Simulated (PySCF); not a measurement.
Species: Ge2H6Se.
InChI=1S/Ge2H6Se/c1-3-2/h1-2H3

The closed-shell ground state was solved at several levels (PySCF, density fitting, gas phase). Isolated species at its PBE0-D3(BJ)/def2-SVP geometry, gas phase. Relativistic effects, spin–orbit coupling among them, are left out although an element past zinc is present.

```
                                       level  basis functions  total energy (Eh)  HOMO (eV)  LUMO (eV)  gap (eV)  dipole (D)
B3LYP/pcJ-1 (pcSseg-1 on Ge, pcSseg-1 on Se)              183         -6558.6614      -6.61      -0.54      6.07        1.15
                              B97-2/pcSseg-2              273         -6561.0495      -6.63      -0.49      6.14        1.13
                               PBE0/pcSseg-1              153         -6557.6920      -6.88      -0.33      6.55        1.29
```

Problem. What might wB97X-D/def2-SVPD (165 basis functions) give for the same quantities?

Solution. Total energy -6558.5755 Eh, HOMO -8.62 eV, LUMO 1.03 eV, gap 9.65 eV, dipole 1.27 D.

Problem. Over all these levels, which gives the widest orbital gap and which the narrowest?

Solution. wB97X-D/def2-SVPD (range-separated hybrid) has the widest, 9.65 eV, and B3LYP/pcJ-1 (pcSseg-1 on Ge, pcSseg-1 on Se) (global hybrid, 20 % exact exchange) the narrowest, 6.07 eV. Functional and basis both differ between the two, so the spread mixes both effects.

Problem. How far do the dipole and the HOMO energy spread over the levels?

Solution. The dipole runs from 1.13 to 1.29 D (mean 1.21 D) and the HOMO from -8.62 to -6.61 eV.

Note: wB97X-D ran without an empirical dispersion term, which enters the total energy and its gradient alone.

Timing: 4 timed runs behind this (inputs of 9 atoms) took 21 to 67 s of wall time each, on one thread (processor not recorded). Among them: PBE0/pcSseg-1 NMR shielding, 21 s; B97-2/pcSseg-2 NMR shielding, 60 s; TDDFT wB97X-D/def2-SVPD, 63 s. This isn't a like-for-like benchmark.
